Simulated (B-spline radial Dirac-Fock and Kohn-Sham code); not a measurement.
## X-ray scattering factor of Sg⁹⁴⁺

System: Sg⁹⁴⁺ in the configuration [Ne] 3s2 (predicted ground configuration).

Input of the calculation (task.json; shells as n, l, electrons):

```json
{"items": [{
  "Z": 106,
  "q": 94,
  "cfg": [[1, 0, 2], [2, 0, 2], [2, 1, 6], [3, 0, 2]],
  "A": 269,
  "rrms": 5.9666,
  "do": ["scatter"],
  "s": [0.0, 0.04, 0.05, 0.06, 0.08, 0.1, 0.13, 0.16, 0.2, 0.25, 0.32, 0.4, 0.5, 0.63, 0.78, 0.98, 1.24, 1.55, 1.95, 2.44, 3.06, 3.84, 4.82],
  "pz": [0, 0.1, 0.2, 0.3, 0.4, 0.5, 0.6, 0.8, 1.0, 1.2, 1.4, 1.6, 1.8, 2.0, 2.5, 3.0, 4.0, 5.0, 7.0, 10.0, 15.0, 20.0, 30.0, 40.0, 60.0, 100.0],
  "hv_scatter": [2000, 5000, 8047.8, 17479.3, 20000, 200000, 500000, 1000000]
}]}
```

Run with: `python xray_run.py task.json out`

The computed values come from an atomic code on a B-spline grid: configuration-average Dirac-Fock orbitals. f₀ is the Fourier transform of the spherical electron density, S the Waller-Hartree incoherent function, and s = sin θ/λ.

```
s (Å⁻¹)      f₀      S
      0  12.000  0.000
   0.04  11.999  0.001
   0.05  11.999  0.001
   0.06  11.999  0.002
   0.08  11.998  0.004
    0.1  11.997  0.006
   0.13  11.994  0.010
   0.16  11.991  0.014
    0.2  11.986  0.023
   0.25  11.978  0.035
   0.32  11.965  0.057
    0.4  11.945  0.089
    0.5  11.914  0.139
   0.63  11.864  0.218
   0.78  11.793  0.328
   0.98  11.677  0.506
   1.24  11.493  0.778
   1.55  11.228  1.147
   1.95  10.828  1.661
   2.44  10.275  2.296
   3.06   9.526  3.044
   3.84   8.584  3.866
   4.82   7.500  4.766
```

f₀ starts at the number of electrons, 12. The sum of ⟨r²⟩ over the electrons is 0.04697 bohr².
